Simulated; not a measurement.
Cf I, 98 electrons, occupied as [Rn] 5f10 7s2 (the NIST ground configuration). Method: scalar-relativistic Kohn-Sham, LDA (Slater exchange, Perdew-Wang correlation), spin-polarised, spherical densities, point nucleus; open shells are filled with parallel spins first (spin-orbit coupling, left out, can overturn this in heavy ions); hard spherical wall at 10 bohr; computed with a radial shooting solver on a logarithmic mesh with Libxc functionals.

Radial electron density D(r) = 4 pi r^2 rho(r):

```
   r/bohr * D(r) (the largest magnitude, 195, reaches the edge; | marks zero)
0.0009554 |       *
 0.001316 |           *
 0.001797 |                *
 0.002456 |                      *
 0.003355 |                             *
 0.004583 |                                   *
 0.006311 |                                       *
 0.008622 |                                       *
  0.01178 |                                    *
  0.01609 |                                  *
  0.02198 |                                       *
  0.03028 |                                                  *
  0.04136 |                                                      *
  0.05651 |                                              *
   0.0772 |                                            *
   0.1063 |                                                     *
   0.1452 |                                           *
   0.1984 |                                  *
   0.2711 |                                       *
   0.3703 |                        *
     0.51 |             *
   0.6967 |            *
   0.9518 |       *
      1.3 |   *
    1.776 | *
    2.446 |*
    3.342 *
    4.566 *
    6.238 *
    8.521 *
```

D(r) has 4 maxima, at r = 0.00747, 0.0385, 0.109, 0.265 bohr, and minima at 0.0156, 0.0679, 0.189 bohr, inside which lie 1.82, 10.72, 30.14 electrons.

Cost: the calculation behind this took 0.42 s on one thread (processor not recorded).
